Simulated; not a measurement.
All-electron atom: Ta3+ in [Kr] 4d10 4f14 5s1.75 5p6 5d2 6d0.25 (fractional occupations, a model configuration). Calculated with a radial shooting solver on a logarithmic mesh with Libxc functionals: scalar-relativistic Kohn-Sham, AM05, spin-polarised, spherical densities, finite nucleus; open shells are filled with parallel spins first (spin-orbit coupling, left out, can overturn this in heavy ions); Fermi nuclear charge, rms radius 5.3507 fm.

Radial electron density D(r) = 4 pi r^2 rho(r):

```
   r/bohr * D(r) (the largest magnitude, 134, reaches the edge; | marks zero)
 0.002072 |        *
 0.002432 |          *
 0.002854 |            *
 0.003322 |               *
 0.003898 |                  *
 0.004575 |                      *
 0.005369 |                          *
  0.00625 |                              *
 0.007334 |                                 *
 0.008607 |                                    *
   0.0101 |                                       *
  0.01176 |                                        *
   0.0138 |                                        *
  0.01619 |                                       *
    0.019 |                                     *
  0.02212 |                                    *
  0.02596 |                                   *
  0.03046 |                                     *
  0.03575 |                                          *
  0.04162 |                                               *
  0.04884 |                                                    *
  0.05731 |                                                      *
  0.06726 |                                                    *
   0.0783 |                                               *
  0.09189 |                                           *
   0.1078 |                                         *
   0.1265 |                                            *
   0.1473 |                                                *
   0.1729 |                                                *
   0.2029 |                                          *
   0.2381 |                                *
   0.2771 |                         *
   0.3252 |                         *
   0.3817 |                            *
   0.4479 |                             *
   0.5214 |                         *
   0.6119 |                  *
   0.7181 |            *
   0.8427 |        *
    0.981 |      *
    1.151 |     *
    1.351 |   *
    1.585 |  *
    1.846 |*
    2.166 |*
    2.542 *
    2.983 *
    3.472 *
    4.075 *
    4.782 *
    5.611 *
    6.533 *
    7.666 *
    8.996 *
    10.56 *
```

D(r) has 4 maxima, at r = 0.0126, 0.0578, 0.160, 0.427 bohr, and minima at 0.0244, 0.104, 0.303 bohr, inside which lie 1.91, 11.04, 29.89 electrons.

The calculation behind this took 0.29 s of wall time on one thread (processor not recorded).
